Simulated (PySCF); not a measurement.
Input for PySCF:
```python
from pyscf import gto, scf, dft

mol = gto.M(
    atom='''
C     0.00052334    0.46021569    0.46078947
F    -0.00116407   -0.45465534   -0.50735425
H    -0.95081668    0.65452567    0.91257266
H     0.95815328    0.67607827    0.88887881
''',
    basis='pcseg-0',
    spin=1,
    verbose=4,
)

mf = dft.UKS(mol)
mf.xc = 'r2scan'
mf = mf.density_fit(auxbasis='def2-universal-jkfit')
mf.kernel()
```

Task: Predict the nuclear repulsion energy that PySCF prints for this geometry.

Result: 32.3360 Eh

Task: Estimate the Mulliken (on the basis functions themselves) charges in atom order that DF-R2SCAN/pcseg-0 returns for this input.

Result: C1 -0.08, F2 -0.34, H3 0.21, H4 0.21

The charges belong to the state on which the SCF converged, which isn't shown to be the lowest.
